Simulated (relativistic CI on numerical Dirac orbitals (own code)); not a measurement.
## I⁶⁺: computed level list

Computed by Dirac-Coulomb-Breit CI, KLI orbitals optimised for each configuration, model QED (radiative potential, 1s self-energy scaled to tabulated hydrogen-like ionisation energies), valence Slater integrals scaled by 0.9, configuration energies shifted to the measured levels that pair with them (semi-empirical) (own radial code, finite nucleus).

Configuration list (outside the closed core [Kr]): 4d10 5s, 4d10 5p, 4d10 5d, 4d10 5f, 4d10 4f, 4d10 5g, 4d10 6s, 4d10 6p, 4d9 5s2, 4d9 5s 4f, 4d10 6d, 4d8 5s 5p2, 4d9 5p2, 4d10 7s, 4d9 5s 5p, 4d10 7p, 4d10 6f, 4d10 7d, 4d9 4f 5p, 4d8 5s 4f2, 4d9 5p 5d, 4d8 5s 5d2, 4d9 5s 5d, 4d8 5s2 5p, 4d9 5s 6s, 4d9 4f2, 4d9 4f 5d, 4d9 5p 5f, 4d9 5d2, 4d9 5s 6p. Levels of other configurations are missing.

The lowest level is 4d10 5s 2S_1/2, with 98 % of that term; Hund's rules for 4d10 5s give 2S with J = 1/2, in agreement.

```tsv
No.	Configuration	Term	J	E (cm⁻¹)	%	Next component (%)	jj configuration (%)
1	4d10 5s	2S	1/2	0	98	2 4d8 5s 4f2 2S	5s (98)
2	4d10 5p	2P°	1/2	105236	99		5p1/2 (99)
3	4d10 5p	2P°	3/2	119684	99		5p3/2 (99)
4	4d10 5d	2D	3/2	274042	99		5d3/2 (99)
5	4d10 4f‡	2F°	5/2	274418	100		4f5/2 (100)
6	4d10 4f‡	2F°	7/2	274433	100		4f7/2 (100)
7	4d10 5d	2D	5/2	276228	99		5d5/2 (99)
8	4d10 6s‡	2S	1/2	334407	100		6s (100)
9	4d9 5s2‡	2D	5/2	371603	98	2 4d9 5p2 2D	4d5/2^5 (98)
10	4d10 6p‡	2P°	1/2	376049	100		6p1/2 (100)
11	4d10 6p‡	2P°	3/2	381605	100		6p3/2 (100)
12	4d9 5s2‡	2D	3/2	385433	98	2 4d9 5p2 2D	4d3/2^3 4d5/2^6 (98)
13	4d10 5f‡	2F°	5/2	435429	100		5f5/2 (100)
14	4d10 5f‡	2F°	7/2	435645	100		5f7/2 (100)
15	4d10 6d‡	2D	3/2	447297	100		6d3/2 (100)
16	4d10 6d‡	2D	5/2	448309	100		6d5/2 (100)
17	4d9 5s 5p‡	4P°	5/2	455807	82	12 4D°	4d5/2^5 5s 5p1/2 (81)
18	4d9 5s 5p‡	4F°	5/2	462809	49	40 2F°	4d5/2^5 5s 5p1/2 (80)
19	4d9 5s 5p‡	4F°	7/2	463397	68	17 2F°	4d5/2^5 5s 5p1/2 (77)
20	4d9 5s 5p‡	4P°	3/2	464590	58	19 4D°	4d5/2^5 5s 5p1/2 (55)
21	4d9 5s 5p‡	4F°	3/2	471229	85	12 4P°	4d3/2^3 4d5/2^6 5s 5p1/2 (74)
22	4d9 5s 5p‡	4F°	9/2	471588	100		4d5/2^5 5s 5p3/2 (100)
23	4d10 7s‡	2S	1/2	473564	100		7s (100)
24	4d9 5s 5p‡	4P°	1/2	474961	76	14 4D°	4d5/2^5 5s 5p3/2 (43)
25	4d9 5s 5p‡	2F°	5/2	477742	53	23 4F°	4d3/2^3 4d5/2^6 5s 5p1/2 (42)
26	4d9 5s 5p‡	2D°	3/2	478312	54	22 2P°	4d3/2^3 4d5/2^6 5s 5p1/2 (40)
27	4d9 5s 5p‡	4D°	7/2	480319	77	18 2F°	4d5/2^5 5s 5p3/2 (97)
28	4d9 5s 5p‡	2D°	5/2	482026	45	30 4D°	4d5/2^5 5s 5p3/2 (51)
29	4d9 5s 5p‡	2P°	3/2	483268	59	25 4D°	4d3/2^3 4d5/2^6 5s 5p1/2 (45)
30	4d9 5s 5p‡	2P°	1/2	484325	86	11 4D°	4d5/2^5 5s 5p3/2 (45)
31	4d9 5s 5p‡	4D°	1/2	487285	72	21 4P°	4d3/2^3 4d5/2^6 5s 5p3/2 (65)
32	4d10 5g‡	2G	9/2	489327	100		5g9/2 (100)
33	4d10 5g‡	2G	7/2	489334	100		5g7/2 (100)
34	4d9 5s 5p‡	2F°	7/2	490881	66	27 4F°	4d3/2^3 4d5/2^6 5s 5p3/2 (97)
35	4d9 5s 5p‡	4D°	3/2	492365	51	29 2D°	4d3/2^3 4d5/2^6 5s 5p3/2 (81)
36	4d10 7p‡	2P°	1/2	494280	100		7p1/2 (100)
37	4d9 5s 5p‡	2D°	5/2	495014	52	36 4D°	4d3/2^3 4d5/2^6 5s 5p3/2 (88)
38	4d10 7p‡	2P°	3/2	497068	99	1 4d9 5s 5p 2P°	7p3/2 (99)
39	4d9 5s 5p‡	2P°	3/2	509891	91	4 2D°	4d5/2^5 5s 5p3/2 (80)
40	4d9 5s 5p‡	2F°	7/2	510447	96	2 4d9 5p 5d 2F°	4d5/2^5 5s 5p3/2 (80)
41	4d9 5s 5p‡	2D°	5/2	515914	73	23 2F°	4d5/2^5 5s 5p3/2 (72)
42	4d9 5s 5p‡	2P°	1/2	522312	95	3 4D°	4d3/2^3 4d5/2^6 5s 5p3/2 (77)
43	4d9 5s 5p‡	2F°	5/2	525057	73	23 2D°	4d3/2^3 4d5/2^6 5s 5p3/2 (76)
44	4d10 6f‡	2F°	5/2	526969	100		6f5/2 (100)
45	4d10 6f‡	2F°	7/2	527126	100		6f7/2 (100)
```

Energies count from the lowest computed level; ° marks odd parity. Filled j subshells are mostly left out of the jj labels. ‡ marks configurations that were not tied to measured data.

The mean weight of the leading LS term, summed over parents, in these 45 levels is 86 %, and that of the leading jj configuration (from the same eigenvectors) 85 %.

Configurations whose levels could be paired with our table of measured levels were shifted onto them, all but the ground configuration, by the median error of their levels; single terms can still be off by 1,000 to 2,000 cm⁻¹ or more, and rates follow the energies as ν³ (E1, M1) or ν⁵ (E2). The others borrow a shift and can be off by several thousand cm⁻¹ or more. Levels and lines within the n = 5 or 6 shells can be off by up to 10 % or somewhat more, and those that change n by about 2 %, since core polarisation is missing. 4 of the 4 excited levels that our extract of the measured tables holds in this range could be paired (the sources list more); they are missed by 149 cm⁻¹ on average and 276 at most, after the shifts were fitted to these levels, and levels without a partner can miss by more.

LS names give the leading component of a level, which can be under half, so a name can repeat, a term be missing and a line seem to break the LS rules.

Time and hardware: the calculation behind this took 6 s (wall time) on one thread of Intel Xeon Platinum 8488C (Sapphire Rapids). The host was shared with other jobs.
